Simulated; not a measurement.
Results of a calculation; reference values are marked as such.
Md80+, 21 electrons, occupied as [Ar] 3d3.

Code: a radial shooting solver on a logarithmic mesh with Libxc functionals. Model: scalar-relativistic Kohn-Sham, exchange-only LDA, spin-polarised, spherical densities, point nucleus; open shells are filled with parallel spins first (spin-orbit coupling, left out, can overturn this in heavy ions).

Energy parts (Ry):
total: -55642.2014
kinetic: 71987.3475
electron-nucleus: -132521.7033
Hartree: 5448.0227
exchange: -555.8683

Orbitals (lengths in bohr, moments of r in powers of bohr; <r^-3> diverges for s and p1/2; r(90%) holds 90 % of the orbital's charge):
[
 {"orbital": "1s up", "occ.": "1", "eigenvalue (Ry)": "-11285.27", "<r^-3>": "-", "r(90%)": "0.0221", "<r^4>": "1.160e-07", "<1/r>": "148.0"},
 {"orbital": "1s down", "occ.": "1", "eigenvalue (Ry)": "-11285.22", "<r^-3>": "-", "r(90%)": "0.0221", "<r^4>": "1.159e-07", "<1/r>": "148.0"},
 {"orbital": "2s up", "occ.": "1", "eigenvalue (Ry)": "-2590.496", "<r^-3>": "-", "r(90%)": "0.0771", "<r^4>": "0.00001474", "<1/r>": "35.07"},
 {"orbital": "2s down", "occ.": "1", "eigenvalue (Ry)": "-2588.903", "<r^-3>": "-", "r(90%)": "0.0771", "<r^4>": "0.00001472", "<1/r>": "35.09"},
 {"orbital": "2p up", "occ.": "3", "eigenvalue (Ry)": "-2168.272", "<r^-3>": "72400", "r(90%)": "0.0773", "<r^4>": "0.00001487", "<1/r>": "27.41"},
 {"orbital": "2p down", "occ.": "3", "eigenvalue (Ry)": "-2166.811", "<r^-3>": "72500", "r(90%)": "0.0772", "<r^4>": "0.00001483", "<1/r>": "27.43"},
 {"orbital": "3s up", "occ.": "1", "eigenvalue (Ry)": "-993.3859", "<r^-3>": "-", "r(90%)": "0.180", "<r^4>": "0.0004420", "<1/r>": "13.38"},
 {"orbital": "3s down", "occ.": "1", "eigenvalue (Ry)": "-991.2140", "<r^-3>": "-", "r(90%)": "0.180", "<r^4>": "0.0004435", "<1/r>": "13.36"},
 {"orbital": "3p up", "occ.": "3", "eigenvalue (Ry)": "-874.5316", "<r^-3>": "20520", "r(90%)": "0.189", "<r^4>": "0.0005374", "<1/r>": "11.27"},
 {"orbital": "3p down", "occ.": "3", "eigenvalue (Ry)": "-872.4770", "<r^-3>": "20450", "r(90%)": "0.189", "<r^4>": "0.0005396", "<1/r>": "11.25"},
 {"orbital": "3d up", "occ.": "3", "eigenvalue (Ry)": "-799.5705", "<r^-3>": "2117", "r(90%)": "0.175", "<r^4>": "0.0003817", "<1/r>": "10.33"},
 {"orbital": "3d down", "occ.": "0", "eigenvalue (Ry)": "-797.0529", "<r^-3>": "2114", "r(90%)": "0.175", "<r^4>": "0.0003841", "<1/r>": "10.32"},
 {"orbital": "4s up", "occ.": "0", "eigenvalue (Ry)": "-512.7071", "<r^-3>": "-", "r(90%)": "0.332", "<r^4>": "0.005364", "<1/r>": "6.792"},
 {"orbital": "4s down", "occ.": "0", "eigenvalue (Ry)": "-511.8613", "<r^-3>": "-", "r(90%)": "0.333", "<r^4>": "0.005390", "<1/r>": "6.781"},
 {"orbital": "4p up", "occ.": "0", "eigenvalue (Ry)": "-466.0617", "<r^-3>": "8105", "r(90%)": "0.351", "<r^4>": "0.006631", "<1/r>": "5.974"},
 {"orbital": "4p down", "occ.": "0", "eigenvalue (Ry)": "-465.2811", "<r^-3>": "8079", "r(90%)": "0.352", "<r^4>": "0.006666", "<1/r>": "5.965"}
]

The highest occupied level is 3d up at -10878.7 eV. The density falls to 0.001 e/bohr^3 at r = 0.43 bohr. Spin moment in Bohr magnetons: 3.

The run behind this took 0.14 s (wall time) on one thread (processor not recorded).
